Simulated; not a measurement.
Born–Oppenheimer molecular dynamics of F2H4N2Si (9 atoms, charge 0, multiplicity 1). It starts from a relaxed structure.

Method: RKS BLYP-D4/def2-SVP.

```json
{
 "ensemble": "NVT, Nosé–Hoover chain",
 "time step": "0.25 fs",
 "steps asked": "250",
 "set temperature": "300 K",
 "thermostat": "time constant 50 fs, chain length 1",
 "seed": "912198"
}
```

Frames 2.5 fs apart, positions in Å, forces in eV/Å.

Velocities at 2.5 fs (Å/ps):

```
Si -2.63 4.21 1.40
F -0.66 0.15 5.60
N 1.99 -3.02 -5.68
H -11.98 -17.60 -4.81
H 2.75 3.81 -5.15
N 2.87 -3.78 -0.17
H 3.37 -18.04 -15.26
H -22.31 -0.91 18.46
F 2.45 0.37 -3.01
```

```xyz
9
Properties=species:S:1:pos:R:3:forces:R:3 time_fs=2.5 energy_less_start_eV=0.036 T=260
Si 0.027 0.068 -0.114 0.79 -0.75 0.22
F 0.018 -0.249 1.505 0.00 0.09 -0.40
N 1.697 0.126 -0.553 -0.57 -0.27 1.03
H 2.351 -0.487 -0.050 -0.04 0.17 -0.24
H 1.979 0.341 -1.496 0.22 0.07 -0.54
N -0.755 1.466 -0.645 0.40 0.94 0.10
H -1.746 1.440 -0.816 -0.80 -0.01 -0.16
H -0.455 2.406 -0.348 -0.03 -0.36 -0.11
F -0.832 -1.172 -0.763 0.02 0.12 0.10
9
Properties=species:S:1:pos:R:3:forces:R:3 time_fs=5.0 energy_less_start_eV=0.075 T=217
Si 0.021 0.077 -0.111 1.38 -1.44 0.40
F 0.017 -0.248 1.518 0.00 0.18 -0.73
N 1.701 0.117 -0.565 -0.81 0.03 0.48
H 2.322 -0.526 -0.069 0.19 0.06 -0.21
H 1.991 0.351 -1.520 -0.01 -0.14 0.20
N -0.748 1.459 -0.646 -1.08 1.11 -0.32
H -1.754 1.395 -0.858 0.22 0.06 0.03
H -0.511 2.394 -0.305 0.08 -0.07 -0.04
F -0.826 -1.171 -0.770 0.03 0.22 0.19
9
Properties=species:S:1:pos:R:3:forces:R:3 time_fs=7.5 energy_less_start_eV=0.128 T=159
Si 0.019 0.084 -0.106 1.66 -1.84 0.46
F 0.015 -0.247 1.529 0.00 0.24 -0.94
N 1.701 0.110 -0.575 -0.85 0.21 0.17
H 2.303 -0.562 -0.101 0.31 -0.05 -0.12
H 2.003 0.353 -1.534 -0.20 -0.22 0.56
N -0.745 1.457 -0.648 -1.77 0.93 -0.62
H -1.752 1.354 -0.898 0.68 0.17 0.16
H -0.563 2.379 -0.264 0.12 0.27 0.07
F -0.819 -1.169 -0.777 0.04 0.29 0.26
9
Properties=species:S:1:pos:R:3:forces:R:3 time_fs=10.0 energy_less_start_eV=0.130 T=158
Si 0.020 0.086 -0.100 1.63 -1.81 0.37
F 0.013 -0.245 1.537 0.01 0.27 -1.04
N 1.697 0.102 -0.584 -0.73 -0.22 1.03
H 2.301 -0.599 -0.141 0.08 0.13 -0.14
H 2.005 0.343 -1.522 -0.07 0.05 -0.21
N -0.749 1.458 -0.652 -0.61 1.17 -0.13
H -1.717 1.322 -0.932 -0.34 0.14 -0.10
H -0.608 2.375 -0.220 0.02 -0.03 -0.09
F -0.813 -1.167 -0.783 0.03 0.30 0.31
9
Properties=species:S:1:pos:R:3:forces:R:3 time_fs=12.5 energy_less_start_eV=0.128 T=161
Si 0.024 0.085 -0.094 1.24 -1.43 0.15
F 0.012 -0.242 1.542 0.01 0.27 -1.02
N 1.691 0.094 -0.588 -0.38 -0.42 1.20
H 2.305 -0.629 -0.189 -0.08 0.20 -0.04
H 2.001 0.336 -1.519 -0.11 0.22 -0.49
N -0.756 1.465 -0.656 0.08 0.97 0.27
H -1.700 1.298 -0.970 -0.72 0.14 -0.19
H -0.651 2.371 -0.181 -0.07 -0.20 -0.21
F -0.806 -1.163 -0.788 0.01 0.27 0.33
9
Properties=species:S:1:pos:R:3:forces:R:3 time_fs=15.0 energy_less_start_eV=0.110 T=183
Si 0.031 0.081 -0.087 0.59 -0.86 -0.15
F 0.010 -0.239 1.543 0.02 0.23 -0.87
N 1.683 0.084 -0.588 0.16 -0.03 0.09
H 2.305 -0.648 -0.239 0.02 -0.01 0.18
H 1.989 0.341 -1.539 -0.43 0.07 0.33
N -0.763 1.475 -0.660 -0.62 -0.07 -0.09
H -1.717 1.284 -1.018 0.38 0.33 0.24
H -0.699 2.358 -0.153 -0.08 0.15 -0.04
F -0.800 -1.158 -0.792 -0.03 0.18 0.33
9
Properties=species:S:1:pos:R:3:forces:R:3 time_fs=17.5 energy_less_start_eV=0.107 T=188
Si 0.039 0.075 -0.081 -0.11 -0.22 -0.45
F 0.009 -0.234 1.542 0.03 0.18 -0.64
N 1.675 0.074 -0.588 0.48 0.09 -0.20
H 2.306 -0.667 -0.279 0.03 -0.06 0.23
H 1.953 0.350 -1.544 -0.41 0.06 0.42
N -0.773 1.486 -0.664 -0.39 -0.58 0.00
H -1.717 1.288 -1.053 0.51 0.27 0.32
H -0.752 2.352 -0.129 -0.06 0.19 0.01
F -0.793 -1.153 -0.795 -0.08 0.05 0.30
9
Properties=species:S:1:pos:R:3:forces:R:3 time_fs=20.0 energy_less_start_eV=0.114 T=183
Si 0.048 0.068 -0.075 -0.71 0.37 -0.68
F 0.007 -0.230 1.539 0.02 0.12 -0.35
N 1.669 0.064 -0.587 0.56 -0.21 0.50
H 2.308 -0.689 -0.306 -0.10 0.12 0.11
H 1.894 0.365 -1.529 -0.04 0.25 -0.35
N -0.783 1.494 -0.668 0.89 -0.28 0.84
H -1.693 1.307 -1.072 -0.51 -0.07 -0.15
H -0.808 2.355 -0.104 0.05 -0.20 -0.18
F -0.787 -1.148 -0.797 -0.15 -0.09 0.25
9
Properties=species:S:1:pos:R:3:forces:R:3 time_fs=22.5 energy_less_start_eV=0.144 T=152
Si 0.054 0.062 -0.071 -1.16 0.81 -0.83
F 0.006 -0.224 1.534 0.00 0.05 -0.04
N 1.666 0.053 -0.585 0.54 0.03 0.29
H 2.305 -0.704 -0.328 -0.01 0.10 -0.01
H 1.831 0.392 -1.529 0.15 0.10 -0.23
N -0.791 1.501 -0.669 0.95 -0.46 0.90
H -1.693 1.323 -1.097 -0.41 -0.20 -0.16
H -0.862 2.349 -0.089 0.17 -0.19 -0.11
F -0.781 -1.143 -0.798 -0.23 -0.25 0.18
9
Properties=species:S:1:pos:R:3:forces:R:3 time_fs=25.0 energy_less_start_eV=0.197 T=96
Si 0.058 0.058 -0.069 -1.40 1.09 -0.91
F 0.004 -0.219 1.530 -0.03 0.00 0.24
N 1.665 0.043 -0.582 0.39 0.70 -0.57
H 2.301 -0.715 -0.349 0.20 -0.09 -0.06
H 1.776 0.424 -1.540 0.27 -0.30 0.52
N -0.795 1.506 -0.666 0.04 -1.04 0.17
H -1.712 1.328 -1.129 0.65 -0.10 0.34
H -0.906 2.333 -0.080 0.20 0.14 0.17
F -0.776 -1.138 -0.798 -0.32 -0.40 0.11
9
Properties=species:S:1:pos:R:3:forces:R:3 time_fs=27.5 energy_less_start_eV=0.223 T=69
Si 0.060 0.056 -0.068 -1.38 1.20 -0.90
F 0.003 -0.213 1.526 -0.06 -0.04 0.43
N 1.666 0.035 -0.581 0.34 0.62 -0.32
H 2.308 -0.730 -0.375 0.09 0.03 -0.14
H 1.738 0.442 -1.525 0.46 -0.25 0.22
N -0.798 1.506 -0.661 0.23 -0.92 0.32
H -1.699 1.326 -1.145 0.49 -0.15 0.25
H -0.938 2.324 -0.062 0.24 0.03 0.11
F -0.772 -1.135 -0.799 -0.41 -0.53 0.03
9
Properties=species:S:1:pos:R:3:forces:R:3 time_fs=30.0 energy_less_start_eV=0.229 T=63
Si 0.058 0.056 -0.070 -1.13 1.15 -0.80
F 0.001 -0.207 1.523 -0.08 -0.04 0.50
N 1.668 0.030 -0.581 0.35 0.15 0.44
H 2.320 -0.742 -0.408 -0.12 0.18 -0.11
H 1.725 0.446 -1.500 0.55 0.13 -0.60
N -0.800 1.503 -0.655 1.18 -0.42 1.07
H -1.661 1.316 -1.148 -0.55 -0.29 -0.32
H -0.956 2.315 -0.039 0.26 -0.25 -0.13
F -0.769 -1.133 -0.799 -0.48 -0.62 -0.03
```

Of the whole run (62 fs, mean temperature of the second half 152 K): The conserved energy stayed within 0.019 meV per atom of its start (net change 0.016 meV per atom), so the integration is sound. The mean temperature of the second half is 49 % below the set value. A run of 0.062 ps of so small a system gives no equilibrium averages.

Time of the run: 6 min on 2 threads of Arm Neoverse V1, with other jobs on the host, peak memory 0.13 GiB.
